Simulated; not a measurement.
Reactions of `C[C](F)(Cl)[SnH3]`.

Computed with an electronic-structure code on PBE0-D4/def2-TZVP structures; ΔE is electronic, products minus reactants. CCSD(T)/CBS is the MP2 limit (def2-TZVPP, def2-QZVPP) plus CCSD(T) − MP2 in def2-TZVPP, frozen cores. This one scheme is used for every species, atoms too. DFT in def2-TZVPP. No spin–orbit coupling; open shells (•) take unrestricted orbitals. Spin–orbit coupling would lower the free atoms: a little for C, Cl, F; strongly for Sn. def2 core potentials past Kr. For Br, Ge, I, Sn outer-core shells are correlated without core-valence functions, so the limit isn't a true one: a few kJ/mol of doubt a bond, and 10 to 20 or more in all where bonds break to atoms. Scalar relativity is left out up to krypton. Each species was taken in one conformer, which may not be the lowest. Close contacts that the SMILES don't draw, and that count in the energies: Cl···B 2.08 Å in `BC(C)(F)Cl`.

```json
{"reaction": "`C[C](F)(Cl)[SnH3]` + `N=CI` → `N=[CH][SnH3]` + `CC(F)(Cl)I`", "B2PLYP (eV)": "0.21", "CCSD(T)/CBS(def2) (eV)": "0.17"}
{"reaction": "`C[C](F)(Cl)[SnH3]` + `FCCF` → `FC[CH](F)[SnH3]` + `CC(F)Cl`", "B2PLYP (eV)": "-0.04", "CCSD(T)/CBS(def2) (eV)": "-0.02"}
{"reaction": "`C[C](F)(Cl)[SnH3]` → 2 C• + Cl• + F• + 6 H• + Sn•", "B2PLYP (eV)": "35.84", "CCSD(T)/CBS(def2) (eV)": "36.60"}
{"reaction": "`C[C](F)(Cl)[SnH3]` + `BOCF` → `FC[O][SnH3]` + `BC(C)(F)Cl`", "B2PLYP (eV)": "0.62", "CCSD(T)/CBS(def2) (eV)": "0.65"}
{"reaction": "`C[C](F)(Cl)[SnH3]` → `[CH3][Sn]([CH3])([F])[Cl]`", "B2PLYP (eV)": "-3.72", "CCSD(T)/CBS(def2) (eV)": "-3.79"}
{"reaction": "`C[C](F)(Cl)[SnH3]` + `[SiH3][S][GeH3]` → `[SiH3][S][SnH3]` + `C[C](F)(Cl)[GeH3]`", "B2PLYP (eV)": "-0.23", "CCSD(T)/CBS(def2) (eV)": "-0.27"}
{"reaction": "`C[C](F)(Cl)[SnH3]` + `N=C=O` → `O=C=[N][SnH3]` + `CC(F)Cl`", "B2PLYP (eV)": "-0.95", "CCSD(T)/CBS(def2) (eV)": "-0.87"}
{"reaction": "`C[C](F)(Cl)[SnH3]` + `C#CN` → `C#C[NH][SnH3]` + `CC(F)Cl`", "B2PLYP (eV)": "-0.51", "CCSD(T)/CBS(def2) (eV)": "-0.45"}
{"reaction": "`C[C](F)(Cl)[SnH3]` + H₂ → `C[CH](Cl)[SnH3]` + H–F", "B2PLYP (eV)": "-0.96", "CCSD(T)/CBS(def2) (eV)": "-1.05"}
{"reaction": "`C[C](F)(Cl)[SnH3]` + `C=CBr` → `[Br][SnH3]` + `C=CC(C)(F)Cl`", "B2PLYP (eV)": "-1.80", "CCSD(T)/CBS(def2) (eV)": "-1.81"}
```

Largest T1 diagnostic: 0.018, for `N=C=O`.

Wall-clock times of runs on species here (2 to 12 atoms): PBE0-D4/def2-TZVPP single point (24 runs), 0.05 to 7.5 s each on 2 to 4 threads; MP2/def2-QZVPP single point (20 runs), 3.4 to 36 s each on 2 to 4 threads, plus one NVIDIA H100 GPU for 3 of the runs; PBE0-D4/def2-TZVP relaxation (24 runs), 0.15 to 45 s each on 2 to 4 threads, plus one NVIDIA H100 GPU for 3 of the runs; PBE0-D4/def2-TZVP vibrational analysis (18 runs), 0.15 s to 2.9 min each on 2 to 4 threads. They ran on various AMD EPYC, Arm Neoverse and Intel Xeon processors (where recorded). Some hosts and some GPUs were shared, and the program was a development build.
